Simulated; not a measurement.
Question: These are the eigenvalues of the occupied orbitals of an atom or ion with whole-number occupations (Ry). Method: scalar-relativistic Kohn-Sham, LDA (Slater exchange, Perdew-Wang correlation), spin-unpolarised, spherical densities, finite nucleus; Fermi nuclear charge, rms radius of each element as measured or else 0.836 A^(1/3) + 0.57 fm; computed with a radial shooting solver on a logarithmic mesh with Libxc functionals.

orbital  eigenvalue
1s        -8072.683
2s        -1497.635
2p        -1254.860
3s        -375.7063
3p        -307.8843
3d        -246.7144
4s        -94.73614
4p        -72.54237
4d        -49.44471
4f        -24.69746
5s        -21.25622
5p        -14.46463
5d         -7.14471
6s         -3.83802
6p         -2.16458
7s         -0.65835
6d         -0.61363
7f         -0.02748

Which element is it, and in what charge state? The configuration may be excited.

Answer: Z = 90, thorium, charge 0: Th in [Rn] 6d1 7s2 7f1. The list shows which subshells hold electrons but not how many an open one holds; the 1s level, -4036.3 hartree, gives Z - s = 89.8 by -(Z - s)^2/2, which with screening and relativity narrows Z to a few neighbours, and the depths of the outer levels then fix element, charge and occupations together.

Run time: the run behind this took 0.29 s (wall time) on one thread (processor not recorded).
